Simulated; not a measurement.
Pr II, configuration [Xe] 4f3 6s1.

All-electron calculation, Dirac Kohn-Sham, exchange-only B88, spin-unpolarised, spherical densities, finite nucleus; open shells fill j = l - 1/2 first; Fermi nuclear charge, rms radius 4.8919 fm. Program: a radial shooting solver on a logarithmic mesh with Libxc functionals.

Energy parts (hartree):
| part | energy |
|---|---|
| total | -9239.7078 |
| kinetic | 9940.4836 |
| electron-nucleus | -22538.2070 |
| Hartree | 3572.2762 |
| exchange | -214.2607 |

Orbitals (lengths in bohr, moments of r in powers of bohr; r(max) is where P^2 peaks):
\begin{tabular}{lrrrrr}
orbital & occ. & eigenvalue (hartree) & r(max) & <r^4> & <r> \\ \hline
1s1/2 & 2 & -1535.552 & 0.01541 & 1.645e-06 & 0.02409 \\
2s1/2 & 2 & -247.0692 & 0.08741 & 0.0002690 & 0.1026 \\
2p1/2 & 2 & -233.5440 & 0.06650 & 0.0001687 & 0.08604 \\
2p3/2 & 4 & -215.8148 & 0.07185 & 0.0002121 & 0.09235 \\
3s1/2 & 2 & -53.42057 & 0.2493 & 0.01087 & 0.2720 \\
3p1/2 & 2 & -47.66385 & 0.2361 & 0.01007 & 0.2617 \\
3p3/2 & 4 & -44.15208 & 0.2476 & 0.01197 & 0.2740 \\
3d3/2 & 4 & -34.09744 & 0.1986 & 0.009069 & 0.2452 \\
3d5/2 & 6 & -33.34040 & 0.2018 & 0.009570 & 0.2491 \\
4s1/2 & 2 & -10.74564 & 0.5793 & 0.2790 & 0.6225 \\
4p1/2 & 2 & -8.59172 & 0.5876 & 0.3265 & 0.6403 \\
4p3/2 & 4 & -7.83514 & 0.6124 & 0.3872 & 0.6683 \\
4d3/2 & 4 & -4.29805 & 0.6311 & 0.6000 & 0.7219 \\
4d5/2 & 6 & -4.16542 & 0.6393 & 0.6343 & 0.7320 \\
5s1/2 & 2 & -1.60609 & 1.353 & 9.764 & 1.509 \\
5p1/2 & 2 & -1.03487 & 1.486 & 17.07 & 1.708 \\
5p3/2 & 4 & -0.93251 & 1.559 & 21.09 & 1.798 \\
6s1/2 & 1 & -0.27715 & 3.641 & 560.4 & 4.148 \\
4f5/2 & 3 & -0.22212 & 0.6903 & 15.46 & 1.185 \\
4f7/2 & 0 & -0.20967 & 0.6957 & 17.56 & 1.209 \\
\end{tabular}

The highest occupied level is 4f5/2 at -6.044 eV. The electron density at the nucleus is 4.171e+05 e/bohr^3. Summed over all electrons, <r^2> = 63.26 bohr^2, which gives a Langevin (diamagnetic) susceptibility term of -50.1 x 10^-6 cm^3/mol. The density falls to 0.001 e/bohr^3 at r = 4.65 bohr. For comparison, the ionisation energy in NIST's Atomic Spectra Database is 10.63 eV (semi-empirical). In exact Kohn-Sham theory the highest level is minus the ionisation energy, but local and semilocal functionals leave it too shallow, through self-interaction and a potential that decays too fast; potentials with the right tail come closer.

Beside tabulated values, note that spin-unpolarised runs miss the spin-polarisation part of the exchange energy of open shells.

Cost: the run behind this took 6 s (wall time) on one thread (processor not recorded).
